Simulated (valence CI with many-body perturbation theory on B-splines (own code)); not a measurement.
## Rf XXIII: E2, M1 decay

Calculated by relativistic CI+MBPT: four valence electrons over a frozen Dirac-Fock core [Xe] 4f14 5d10, radial functions for each j: 8 s, 8 p, 9 d, 9 f, 6 g, 3 h, 2 i, with the one-electron correlation potential Σ1, the two-electron term Σ2, the three-electron term Σ3, Breit, model QED; selected CI, second order for the rest (own B-spline code, finite nucleus).

No measured spectrum was set against this ion. As an estimate, terms of the open shell hold to a few per cent of their energy, and close levels can change places; configurations with another count of f electrons can be misplaced by thousands of cm⁻¹. Core correlation moves these levels by up to 15000 cm⁻¹, and in measured spectra 5 to 20 % of such shifts remained as error; rates that hang on mixing are uncertain with them. The start configuration was taken from a lighter ion of the sequence.

Lines 1 to 30 of 30 in falling wavelength, among levels below 200210 cm⁻¹, chosen from the decays that carry over 1 % of a level's rate. Wavelengths and rates use the calculated energies, so an error of 2000 cm⁻¹ moves a line at 8328 Å by 17 % and its rate by three times that or more. Electric multipoles are in the length gauge, E1 and E2 with the static RPA response of the core. S is in atomic units (e²a₀⁴ for E2 and M2, e²a₀⁶ for E3), for M1 in squared Bohr magnetons. Weak lines are less certain than strong ones. Lines between different terms over intervals too small for the method are left out, as are lines whose strength nearly cancels. The highest levels of a list are the least certain.

Levels are named by their leading jj configuration (3d3/2^4 stands for four electrons in 3d with j = 3/2), which in mixed levels can hold well under half, so a name can repeat and another be missing. Letters in brackets count levels of one name in rising energy.

```
λ vac (Å)                       Upper                       Lower  Type   A (s⁻¹)  S (a.u.)
    11470      (5f5/2 5f7/2 6s^2) J=1      (5f5/2 5f7/2 6s^2) J=2    M1  6.95e+00  1.17e+00
     8328          (5f5/2^2 6s^2) J=2          (5f5/2^2 6s^2) J=4    E2  1.24e-03  2.21e-01
     8277      (5f5/2^2 5f7/2 6s) J=8  (5f5/2^2 5f7/2 6s) J=7 [a]    M1  4.54e+01  1.62e+01
     5717      (5f5/2 5f7/2^2 6s) J=8  (5f5/2^2 5f7/2 6s) J=7 [b]    M1  5.86e+01  6.90e+00
     5537      (5f5/2 5f7/2 6s^2) J=2      (5f5/2 5f7/2 6s^2) J=3    M1  4.26e+01  1.34e+00
     4658      (5f5/2 5f7/2 6s^2) J=6      (5f5/2 5f7/2 6s^2) J=5    M1  1.36e+02  6.61e+00
     4289      (5f5/2 5f7/2 6s^2) J=1          (5f5/2^2 6s^2) J=0    M1  1.85e+02  1.63e+00
     4023  (5f5/2^2 5f7/2 6s) J=6 [a]            (5f5/2^3 6s) J=5    M1  7.42e+02  2.33e+01
     3725          (5f7/2^2 6s^2) J=6      (5f5/2 5f7/2 6s^2) J=6    M1  1.46e+02  3.63e+00
     3719      (5f5/2 5f7/2^2 6s) J=8      (5f5/2^2 5f7/2 6s) J=8    M1  2.87e+02  9.30e+00
     3546  (5f5/2 5f7/2^2 6s) J=7 [b]  (5f5/2^2 5f7/2 6s) J=7 [b]    M1  2.83e+02  7.03e+00
     3275      (5f5/2 5f7/2 6s^2) J=3          (5f5/2^2 6s^2) J=2    M1  5.46e+02  4.98e+00
     3187          (5f7/2^2 6s^2) J=2      (5f5/2 5f7/2 6s^2) J=1    M1  2.13e+02  1.28e+00
     2941          (5f5/2^2 6s^2) J=0          (5f5/2^2 6s^2) J=2    E2  8.48e-01  1.67e-01
     2836      (5f5/2 5f7/2 6s^2) J=5          (5f5/2^2 6s^2) J=4    M1  9.58e+02  8.91e+00
     2601          (5f7/2^2 6s^2) J=4      (5f5/2 5f7/2 6s^2) J=3    M1  6.62e+02  3.88e+00
     2589          (5f7/2^2 6s^2) J=4      (5f5/2 5f7/2 6s^2) J=4    M1  5.60e+02  3.24e+00
     2566      (5f5/2 5f7/2^2 6s) J=8  (5f5/2^2 5f7/2 6s) J=7 [a]    M1  3.82e+02  4.07e+00
     2494          (5f7/2^2 6s^2) J=2      (5f5/2 5f7/2 6s^2) J=2    M1  8.10e+02  2.33e+00
     2487  (5f5/2 5f7/2^2 6s) J=7 [b]  (5f5/2^2 5f7/2 6s) J=6 [b]    M1  5.12e+02  4.38e+00
     2360      (5f5/2 5f7/2 6s^2) J=4          (5f5/2^2 6s^2) J=4    M1  3.36e+02  1.47e+00
     2351      (5f5/2 5f7/2 6s^2) J=3          (5f5/2^2 6s^2) J=4    M1  3.34e+01  1.13e-01
     2200  (5f5/2 5f7/2^2 6s) J=6 [a]  (5f5/2^2 5f7/2 6s) J=5 [a]    M1  1.38e+03  7.08e+00
     2187          (5f7/2^2 6s^2) J=4      (5f5/2 5f7/2 6s^2) J=5    M1  8.94e+01  3.12e-01
     2070          (5f7/2^2 6s^2) J=6      (5f5/2 5f7/2 6s^2) J=5    M1  9.94e+02  4.25e+00
     2058      (5f5/2 5f7/2 6s^2) J=2          (5f5/2^2 6s^2) J=2    M1  6.21e+02  1.00e+00
     1745      (5f5/2 5f7/2 6s^2) J=1          (5f5/2^2 6s^2) J=2    M1  1.07e+02  6.34e-02
     1720          (5f7/2^2 6s^2) J=2      (5f5/2 5f7/2 6s^2) J=3    M1  3.86e+02  3.64e-01
     1393          (5f7/2^2 6s^2) J=0      (5f5/2 5f7/2 6s^2) J=1    M1  3.77e+03  3.77e-01
    511.8      (5f5/2 6s^2 6p1/2) J=3          (5f5/2^2 6s^2) J=4    E2  3.43e+03  7.54e-01
```

Run time: the calculation behind this took 7.4 min of wall time on one thread of Arm Neoverse V1. The host was shared, so the time is rough.
